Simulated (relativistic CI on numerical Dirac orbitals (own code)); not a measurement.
## Md⁵⁹⁺: q coefficients and field-shift factors

Computed by Dirac-Coulomb-Breit CI, KLI orbitals optimised for each configuration, derivatives by finite differences, unscaled Slater integrals, QED left out (own radial code, finite nucleus).

Configuration list (outside the closed core [Ar] 3d10): 4s²4p⁶4d⁶, 4s²4p⁶4d⁵4f, 4s²4p⁴4d⁸, 4s4p⁶4d⁷, 4p⁶4d⁸, 4s²4p⁶4d⁵5s, 4s²4p⁶4d⁴5s², 4s4p⁶4d⁶5s. Levels of other configurations are missing.

With x = (α/α₀)² − 1 an excitation energy changes as ω = ω₀ + qx; K = 2q/ω₀ is the relative enhancement. Terms are leading LS components, so labels can repeat. The field-shift factor is F = δν/δ⟨r²⟩ for the transition from the lowest level.

Lowest level 4s²4p⁶4d⁶ ³F4.

| Level | ω₀ (cm⁻¹) | q (cm⁻¹) | F (GHz/fm²) |
| --- | --- | --- | --- |
| 4s²4p⁶4d⁶ ³P2 | 37341 | 4966 | -3.73 |
| 4s²4p⁶4d⁶ ³P0 | 134177 | 16910 | 3.71 |
| 4s²4p⁶4d⁶ ⁵D3 | 701442 | 774000 | 100 |
| 4s²4p⁶4d⁶ ⁵D4 | 705917 | 767100 | 102 |
| 4s²4p⁶4d⁶ ⁵D1 | 724092 | 775800 | 101 |
| 4s²4p⁶4d⁶ ³G5 | 750606 | 764400 | 103 |
| 4s²4p⁶4d⁶ ³H6 | 754556 | 761700 | 105 |
| 4s²4p⁶4d⁶ ³F2 | 780328 | 771200 | 97 |
| 4s²4p⁶4d⁶ ³D3 | 790943 | 770700 | 102 |
| 4s²4p⁶4d⁶ ³P0 | 829186 | 768800 | 101 |
| 4s²4p⁶4d⁶ ³P1 | 859753 | 777900 | 102 |
| 4s²4p⁶4d⁶ ¹G4 | 863572 | 773300 | 105 |
| 4s²4p⁶4d⁶ ¹D2 | 867933 | 781400 | 103 |
| 4s²4p⁶4d⁶ ³F3 | 868629 | 771200 | 103 |
| 4s²4p⁶4d⁶ ⁵D2 | 1428362 | 1.545e+06 | 199 |
| 4s²4p⁶4d⁶ ⁵D0 | 1439429 | 1.542e+06 | 203 |
| 4s²4p⁶4d⁶ ³H4 | 1461455 | 1.538e+06 | 202 |
| 4s²4p⁶4d⁶ ⁵D3 | 1472623 | 1.538e+06 | 201 |
| 4s²4p⁶4d⁶ ³H5 | 1487498 | 1.537e+06 | 205 |
| 4s²4p⁶4d⁶ ¹I6 | 1507996 | 1.532e+06 | 207 |
| 4s²4p⁶4d⁶ ³F3 | 1518770 | 1.542e+06 | 203 |
| 4s²4p⁶4d⁶ ³D1 | 1519934 | 1.538e+06 | 200 |
| 4s²4p⁶4d⁶ ¹G4 | 1538604 | 1.535e+06 | 204 |

At this charge energies of transitions that change n are usually good to better than 1 %, and those within a shell (Δn = 0) to a few per cent.

**Question.** Which transition from the lowest level has the largest |K|?

**Answer.** 4s²4p⁶4d⁶ ⁵D3 at 701442 cm⁻¹, K = 2.21.
